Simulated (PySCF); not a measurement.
**Rn²⁺: excitation energy**

Rn²⁺ [Xe] 4f14 5d10 6s2 6p4 (3P) → Rn²⁺ [Xe] 4f14 5d10 6s2 6p3 6d1 (5D), as a difference of total energies. Computed with PySCF 2.14 in aug-cc-pVTZ-PP with one added diffuse shell each of d, f type with ECP60MDF (6s5p5d3f, 67 functions), with scalar relativity through the core potential. Correlated levels: valence: 5s2 5p6 5d10 frozen. The calculations carry no spin-orbit coupling.

```csv
method,excitation energy (eV)
UHF,12.250
LDA,13.008
PBE,12.626
PBE0,12.717
r2SCAN,12.792
MN15,12.991
M06-L,12.902
CAM-B3LYP,13.139
wB97X-V,13.246
MP2 (valence),12.640
SCS-MP2 (valence),12.793
```

Question: How much does correlation contribute at MP2 (valence)?

Answer: 12.640 − (12.250) = 0.390 eV, measured against UHF.

Spin-orbit coupling is strong in these open shells (close to jj coupling). The scalar numbers leave it out and a first-order estimate fails, so it can dominate the gap to the real levels.

The promoted electron is Rydberg-like, and one or two diffuse shells describe it only roughly, which tends to raise the upper state.
